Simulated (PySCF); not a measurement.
# Working out the ionisation energy of Rh+

Rh+ [Kr] 4d8 (3F) → Rh(2+) [Kr] 4d7 (4F). Calculation: PySCF 2.14, in aug-cc-pVDZ-PP with ECP28MDF (5s5p4d2f, 54 functions); a scalar-relativistic core potential. Frozen: 4s2 4p6. Energies in hartree (1 hartree = 27.21139 eV):

| part | Rh+ (lower) | Rh(2+) (upper) |
| --- | --- | --- |
| UHF | -109.155022 | -108.562210 |
| CCSD correlation | -0.174517 | -0.123502 |
| (T) | -0.003915 | -0.001509 |

Task: What does Hartree-Fock give?

Result: (-108.562210) − (-109.155022) = 0.592812 hartree = 16.131 eV.

Task: What do CCSD and CCSD(T) give?

Result: The CCSD correlation energies differ by 0.051015 hartree = 1.388 eV and the triples by 0.002406 hartree = 0.065 eV, so CCSD gives 17.519 eV and CCSD(T) 17.584 eV.

Reference: 18.08 eV (semi-empirical (NIST evaluation); NIST Atomic Spectra Database, ionization energies), between the lowest levels; spin-orbit coupling is absent from the calculation.

A double-zeta basis recovers only part of the correlation energy.

What remains against the reference includes basis incompleteness, the frozen core and higher excitations.
